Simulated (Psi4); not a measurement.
C₃H₅, doublet, geometry from GFN2-xTB, with bond 3-1 at 1.3 times its length.

The Psi4 input:
```
memory 2 GB

molecule mol {
0 2
C     1.325170    0.179964   -0.009489
C     0.060959    0.441362   -0.016029
H     2.535928    0.847698   -0.036280
H    -0.311249    1.475660   -0.052421
C    -1.045896   -0.572802    0.022998
H    -0.642507   -1.580553    0.058364
H    -1.670082   -0.408215    0.900581
H    -1.674084   -0.471648   -0.861307
}

set {
  basis def2-sv(p)
  reference uks
}

energy('cam-b3lyp')
print_variables()
```

Problem. What is the computed dipole moment (CAM-B3LYP/def2-SV(P) (Psi4))?

Solution. 0.83 D

Problem. Compute the nuclear repulsion energy, which depends on the geometry alone.

Solution. 63.7961 Eh

Problem. Give the <S^2> at the level CAM-B3LYP/def2-SV(P).

Solution. 0.761

Problem. Give the number of basis functions at the level CAM-B3LYP/def2-SV(P).

Solution. 52

The dipole moment and <S^2> belong to the state on which the SCF converged, which isn't shown to be the lowest.
